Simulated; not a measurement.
`FC1=C([SiH3])N1`. Total charge 0; spin multiplicity 1.

```xyz
9

F    -1.3678   -0.4219    2.4201
C    -0.4672   -0.1939    1.5160
C    -0.1925    0.0016    0.2826
Si   -0.0423   -0.0296   -1.5317
N     0.9095   -0.1022    1.5498
H    -1.4059   -0.1966   -2.0920
H     0.5476    1.2466   -2.0072
H     0.8339   -1.1538   -1.9461
H     1.1848    0.8499    1.8084
```

What are the harmonic wavenumbers in cm⁻¹ at PBE0-D4/def2-TZVP (finite differences of forces, unscaled)? (An estimate is asked.)

The calculation gave: 105, 125, 138, 376, 465, 489, 602, 664, 681, 915, 926, 950, 1038, 1084, 1210, 1375, 1995, 2235, 2237, 2246, 3375.

Is this a minimum?

Yes, all 21 modes are real.

Give the ideal-gas thermochemistry at 298.15 K and 1 bar (rigid rotor, harmonic oscillator; point group C1, symmetry number 1).

Zero-point energy 139.0 kJ/mol; H(298) − E = 158.1 kJ/mol; entropy 331.9 J/(mol·K), of which translation 164.9, rotation 111.0, vibration 56.1; G(298) − E = 59.2 kJ/mol.

Rotational constants (cm⁻¹)?

0.3599, 0.06798, 0.05874.

Wall-clock times of runs on this molecule (9 atoms): PBE0-D4/def2-TZVP relaxation, 69 s; PBE0-D4/def2-TZVP vibrational analysis, 3 min. They ran on 2 threads of Arm Neoverse V1. The hosts were shared with other jobs. The program was a development build.
